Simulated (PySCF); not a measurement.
Basis set benchmark on one molecule

Molecule: SMILES Clc1cccnc1, C5H4ClN.

Bonds (- single, = double, # triple, : aromatic): Cl1-C2 1.727 Å, C2:C3 1.392 Å, C3:C4 1.392 Å, C4:C5 1.395 Å, C5:N6 1.330 Å, N6:C7 1.327 Å, C7:C2 1.398 Å. C3 carries H8; C4 carries H9; C5 carries H10; C7 carries H11.

Geometry PBE0-D3(BJ)/def2-SVP throughout; GIAO in PySCF 2.14, gas phase, one conformer, non-relativistic; equivalent atoms averaged; functional PBE0.

Reference values (estimated from measurements, as parent shift plus tabulated substituent increments; solution, not stated per compound (mostly CDCl3 or CCl4); Pretsch, Buehlmann, Badertscher, Structure Determination of Organic Compounds, 4th ed. (2009)): δ(C7) = 149.5 ppm, δ(C2) = 131.8 ppm, δ(C3) = 135.5 ppm, δ(C4) = 124.3 ppm, δ(C5) = 148.4 ppm, δ(H11) = 8.68 ppm, δ(H8) = 7.62 ppm, δ(H9) = 7.30 ppm. Computed shifts are taken against TMS, calculated as an isolated molecule at each level.

**Question.** How do the basis sets STO-3G, pcSseg-0, 6-31G, 6-31G*, cc-pVDZ, def2-SVP, pcSseg-1, aug-cc-pVDZ, 6-311+G(2d,p), def2-TZVP, cc-pVTZ, IGLO-III, pcSseg-2 perform against the reference? Times are CPU seconds on shared hosts with different chips, so compare them loosely.

**Answer.** 
```tsv
basis set	functions	C7	C2	C3	C4	C5	H11	H8	H9	mean abs. error C	mean abs. error H	core-s
STO-3G	43	119.7	118.5	112.6	108.2	120.2	8.73	7.33	7.30	22.1	0.11	4
pcSseg-0	75	162.4	149.7	144.8	133.9	160.9	8.96	7.36	7.28	12.4	0.19	4.8
6-31G	75	144.4	136.6	130.6	120.7	142.6	8.80	7.45	7.39	4.8	0.13	8
6-31G*	110	143.4	132.1	129.5	118.2	140.8	8.49	7.32	7.02	5.2	0.26	11
cc-pVDZ	122	148.0	140.3	134.2	123.9	145.6	8.61	7.43	7.04	2.9	0.17	12
def2-SVP	122	146.7	138.3	132.6	121.7	144.6	8.42	7.35	6.97	3.7	0.29	10
pcSseg-1	146	155.6	142.8	141.3	128.9	152.9	8.72	7.64	7.19	6.4	0.06	12
aug-cc-pVDZ	201	148.8	138.9	133.5	122.5	146.3	8.93	7.82	7.39	2.7	0.18	23
6-311+G(2d,p)	221	153.9	141.6	139.5	126.7	150.9	8.90	7.77	7.31	4.6	0.13	28
def2-TZVP	247	155.5	143.8	141.1	128.3	152.3	8.86	7.74	7.31	6.3	0.10	31
cc-pVTZ	270	154.4	142.5	139.9	127.6	151.3	8.79	7.71	7.29	5.2	0.07	36
IGLO-III	294	158.9	147.1	144.1	131.4	155.8	8.87	7.76	7.28	9.6	0.12	38
pcSseg-2	315	160.4	147.7	145.5	132.5	157.3	8.87	7.77	7.30	10.8	0.11	41
```

For ¹³C the closest is aug-cc-pVDZ (2.7 ppm, with cc-pVDZ practically level) and the furthest STO-3G (22.1 ppm).

For ¹H the closest is pcSseg-1 (0.06 ppm, with cc-pVTZ practically level) and the furthest def2-SVP (0.29 ppm). Where a smaller basis beats a larger one, errors probably cancel; the largest sets show where the functional converges. One molecule is a small sample, and vibrational and solvent effects are absent from the calculation.

A small basis that lands close on one nucleus may do so by chance; judge by the trend and by all nuclei.
